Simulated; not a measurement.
Program: an electronic-structure code.

Input file:

```yaml
crystal:
  lattice:
    - [0.0, 5.43, 5.43]
    - [5.43, 0.0, 5.43]
    - [5.43, 5.43, 0.0]
  atoms:
    - { symbol: Si, position: [0.00133044, -0.01153316, 0.00534376] }
    - { symbol: Si, position: [0.11819774, 0.1175401, 0.14159955] }
    - { symbol: Si, position: [-0.04269546, 0.02472154, 0.5092599] }
    - { symbol: Si, position: [0.11819951, 0.11756116, 0.6231866] }
    - { symbol: Si, position: [-0.00118527, 0.50777815, 0.00111466] }
    - { symbol: Si, position: [0.14314959, 0.61410855, 0.12164652] }
    - { symbol: Si, position: [-0.00121834, 0.50776276, 0.49284374] }
    - { symbol: Si, position: [0.11195082, 0.65327017, 0.6176447] }
    - { symbol: Si, position: [0.492216, -0.00401654, 0.01352822] }
    - { symbol: Si, position: [0.62864476, 0.11933718, 0.12627172] }
    - { symbol: Si, position: [0.49220897, -0.00402446, 0.49880127] }
    - { symbol: Si, position: [0.58567182, 0.13519862, 0.63981526] }
    - { symbol: Si, position: [0.51434599, 0.49341164, -0.00360943] }
    - { symbol: Si, position: [0.62670115, 0.62162285, 0.12832788] }
    - { symbol: Si, position: [0.48642453, 0.51267271, 0.50071536] }
    - { symbol: Si, position: [0.62668184, 0.62161982, 0.62388788] }
    - { symbol: Cu, position: [0.16191321, 0.28619473, 0.7761316] }
total_charge: 1
basis:
  ecutwfc: 420.0
kpoints:
  mp_grid: { grid: [2, 2, 2] }
hamiltonian:
  xc: pbe
  pseudopotentials: { kind: paw, paw: { folder: soft_1 } }
scf:
  occupations: { method: fermi_dirac, width: 0.02 }
  lower_state_search: "off"
  max_iter: 72
neb:
  images: 4
  f_tol: 0.05
  max_iterations: 8
  order_check: false
  climbing: false
  final_atoms:
    - { symbol: Si, position: [-0.00050661, -0.00056048, 0.00511499] }
    - { symbol: Si, position: [0.1200028, 0.12041329, 0.13619612] }
    - { symbol: Si, position: [0.00471236, 0.00445155, 0.51026727] }
    - { symbol: Si, position: [0.12970936, 0.12965601, 0.63118031] }
    - { symbol: Si, position: [-0.01695476, 0.50303312, 0.007169] }
    - { symbol: Si, position: [0.11193468, 0.62692499, 0.12832905] }
    - { symbol: Si, position: [-0.00219929, 0.50208255, 0.50249108] }
    - { symbol: Si, position: [0.12387928, 0.63331081, 0.6171632] }
    - { symbol: Si, position: [0.50292943, -0.01631887, 0.00676555] }
    - { symbol: Si, position: [0.62687913, 0.11218745, 0.12823839] }
    - { symbol: Si, position: [0.50224584, -0.0022959, 0.50247062] }
    - { symbol: Si, position: [0.63341862, 0.12410777, 0.61699454] }
    - { symbol: Si, position: [0.48574962, 0.48590135, -0.0110715] }
    - { symbol: Si, position: [0.61516042, 0.61590906, 0.10121243] }
    - { symbol: Si, position: [0.50794074, 0.50769204, 0.47250604] }
    - { symbol: Si, position: [0.62537182, 0.62529497, 0.61184617] }
```

Command:

```bash
$ dft run input.yaml --threads 1 --pin off --max-ram 3072MiB --backend cpu --events-out ev --progress --plain --runs-dir out
```

Task: Does this input run?

Result: The program refused the input.

```
Error: invalid value for `neb.final_atoms`: lists 16 atoms but crystal.atoms has 17 — the final endpoint must contain the same atoms in the same order
```

The PBE path search behind this (17 atoms in its input) lasted 0.03 s of wall time on one thread of Arm Neoverse V1. The host was shared with other jobs. The program was a development build.
